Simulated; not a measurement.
Breaking the Ga1–H2 bond in GaH5O (SMILES O.[GaH3]) (multiplicity 1 held, fragments rigid). Energies count from the point at 1.574 Å.
Geometry at that point (charge 0, multiplicity 1):
```xyz
7

Ga    -0.4504     0.2318    -0.0715
H     -0.6544     0.7089     1.4149
H      0.1412     1.2627    -1.1159
H     -1.2240    -1.0251    -0.6195
O      1.4673    -0.8353     0.3011
H      2.1412    -0.2330     0.6400
H      1.8183    -1.2161    -0.5134
```

Restricted levels (R-, RO-) in cc, def2 and unpolarised 6-31G sets keep to the state of the molecule at rest. U- levels take the lowest unrestricted solution at each point, which mixes spins at long bonds. Active spaces are followed from a long bond inwards. Levels need not reach the same state.

Cores are frozen in the correlated methods. Filled d and f shells under p-block atoms count as core.

Codes used: the program.

| level | energy at R = 5.038 Å (kcal/mol) |
|---|---|
| U-B3LYP/cc-pVTZ | 85.65 |
| U-wB97X-V/cc-pVTZ | 88.64 |
| R-MP2/cc-pVTZ | 120.22 |
| U-MP2/cc-pVTZ | 82.67 |
| R-CCSD/cc-pVTZ | 93.10 |
| R-CCSD(T)/cc-pVTZ | 72.37 |
| CASSCF(2,2)/cc-pVTZ | … |
| FIC-NEVPT4(SD) on CASSCF(2,2)/cc-pVTZ | 85.34 |
| FIC-MRCISD+Q on CASSCF(2,2)/cc-pVTZ | 85.92 |

At this length a closed-shell reference breaks down: R-MP2 and R-CCSD end too high and R-CCSD(T) falls too low, which is a failure of these methods and not the bond's true energy.

**Question.** Some entries are withheld; supply them.

**Answer.** 
- CASSCF(2,2)/cc-pVTZ, energy at R = 5.038 Å (kcal/mol): 76.15

Doubts at one or more of the structures used: a spin-contaminated determinant (U-B3LYP/cc-pVTZ, U-wB97X-V/cc-pVTZ, U-MP2/cc-pVTZ); a restricted determinant that unrestricted orbitals would lower (R-MP2/cc-pVTZ, R-CCSD/cc-pVTZ, R-CCSD(T)/cc-pVTZ); other coupled-cluster roots lie near (R-CCSD/cc-pVTZ, R-CCSD(T)/cc-pVTZ); T1 above 0.05 (R-CCSD/cc-pVTZ, R-CCSD(T)/cc-pVTZ).
